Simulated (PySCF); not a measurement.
Compound: C5H5F2NOS.
Numbering: `[CH3:1][C:2]([F:3])([F:4])[O:5][C@@:6]1([C:7]#[N:8])[CH2:9][S:10]1` (hydrogens: H11, H12, H13 on C1; H14, H15 on C9)

All values: CAM-B3LYP/def2-SVPD (PySCF, non-relativistic), on one gas-phase PBE0-D3(BJ)/def2-SVP geometry that isn't relaxed in the solvent. The solvent is an IEF-PCM continuum (Bondi radii, 1.10 Å for H, scaled by 1.2), and excitations are vertical TDDFT with non-equilibrium linear response and a frozen core. Only the electrostatic response of the medium enters.

Gas-phase singlets (H = HOMO, L = LUMO):

| state | E (eV) | λ (nm) | f | leading configurations |
| --- | --- | --- | --- | --- |
| S1 | 4.648 | 267 | 0.001 | H→L 95% |
| S2 | 6.444 | 192 | 0.014 | H→L+1 80%, H→L+3 8% |
| S3 | 6.784 | 183 | 0.004 | H→L+2 66%, H-1→L 12% |
| S4 | 6.979 | 178 | 0.056 | H-1→L 49%, H-1→L+2 20% |
| S5 | 7.261 | 171 | 0.027 | H→L+3 48%, H→L+4 37% |

Task: Give the list for benzene (ε = 2.271), n² = 2.25.

Result: 
| state | E (eV) | λ (nm) | f | leading configurations | change by rank (eV) |
| --- | --- | --- | --- | --- | --- |
| S1 | 4.643 | 267 | 0.002 | H→L 94% | -0.005 |
| S2 | 6.433 | 193 | 0.020 | H→L+1 72%, H→L+2 15% | -0.011 |
| S3 | 6.720 | 185 | 0.006 | H→L+2 64%, H→L+1 16% | -0.064 |
| S4 | 6.973 | 178 | 0.093 | H-1→L 55%, H-1→L+2 19% | -0.006 |
| S5 | 7.257 | 171 | 0.047 | H→L+3 61%, H→L+4 29% | -0.004 |

Task: What are the lowest 5 singlets in chloroform (ε = 4.711)?

Result: 
```csv
state,E (eV),λ (nm),f,leading configurations,change by rank (eV)
S1,4.653,266,0.002,H→L 94%,+0.005
S2,6.437,193,0.020,"H→L+2 55%, H→L+1 33%",-0.007
S3,6.685,185,0.007,"H→L+1 54%, H→L+2 29%",-0.099
S4,6.981,178,0.088,"H-1→L 54%, H-1→L+1 11%, H-1→L+2 11%",+0.002
S5,7.276,170,0.051,"H→L+3 65%, H→L+4 25%",+0.015
```

Task: How do the frontier levels move from gas to chloroform?

Result: 
```tsv
orbital	gas (eV)	solvent (eV)	change (eV)	Löwdin shares, gas	Löwdin shares, solvent
LUMO+2	1.09	1.05	-0.04	N8 26 %, C7 22 %, S10 11 %, C6 10 %	S10 41 %, N8 15 %, C7 13 %, C9 10 %
LUMO+1	0.92	0.99	+0.07	S10 56 %, C9 11 %, N8 6 %, H14 5 %	S10 30 %, N8 23 %, C7 18 %, C6 7 %
LUMO	-0.17	-0.11	+0.06	S10 50 %, C6 16 %, C9 11 %, N8 8 %	S10 48 %, C6 16 %, C9 10 %, C7 10 %
HOMO	-9.01	-8.93	+0.08	S10 73 %, C9 10 %, C6 6 %	S10 73 %, C9 10 %, C6 6 %
HOMO-1	-10.57	-10.59	-0.02	N8 25 %, S10 22 %, C7 16 %, C6 15 %	S10 23 %, N8 22 %, C6 17 %, C7 13 %
HOMO-2	-11.23	-11.10	+0.13	S10 26 %, O5 25 %, C9 21 %, C6 8 %	S10 27 %, O5 25 %, C9 21 %, C6 8 %
HOMO-3	-11.53	-11.67	-0.14	N8 41 %, C7 33 %, O5 16 %	N8 36 %, C7 28 %, O5 20 %
```

The HOMO–LUMO gap goes from 8.84 to 8.82 eV. Rows go by rank; for LUMO+1 and LUMO+2 the atom shares or the degeneracy differ between the runs, so the row needn't follow one orbital.

Cost: about 80 s of CPU time on one thread; the machine was shared, so the figure is rough. This is the whole response run at CAM-B3LYP/def2-SVPD in chloroform, SCF included.

The values belong to the conformer `[CH3:1][C:2]([F:3])([F:4])[O:5][C@@:6]1([C:7]#[N:8])[CH2:9][S:10]1`: C1–C2–O5–C6 164°, C2–O5–C6–C7 -88°.
